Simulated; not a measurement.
Cartesian coordinates (Å):
```xyz
13

B     -0.0001     0.0001     0.0000
Al    -1.2151     1.9540     1.1001
Al     0.7996     2.3394    -0.6271
Al    -0.8002    -2.3389     0.6267
Al     1.5449    -1.3710     1.4968
Al    -1.5446     1.3705    -1.4967
Al     1.2879     1.2826     1.7891
Al    -0.7547    -0.3391     2.4123
Al     1.2155    -1.9541    -1.0997
Al    -1.2879    -1.2826    -1.7891
Al     0.7551     0.3386    -2.4124
Al     2.5055     0.2848    -0.3816
Al    -2.5055    -0.2841     0.3818
```
Charge -1, spin multiplicity 1.

**Question.** Predict the total energy, vertical detachment energy (Delta-SCF), HOMO and charge on the central atom (Mulliken) from PBE0-D3(BJ)/def2-SVPD // B3LYP-D3(BJ)/def2-SVP.

**Answer.** 
```yaml
total_energy: -2932.0802 Ha
vertical detachment energy (Delta-SCF): 3.40 eV
HOMO: -2.25 eV
charge on the central atom (Mulliken): -2.86 e
```
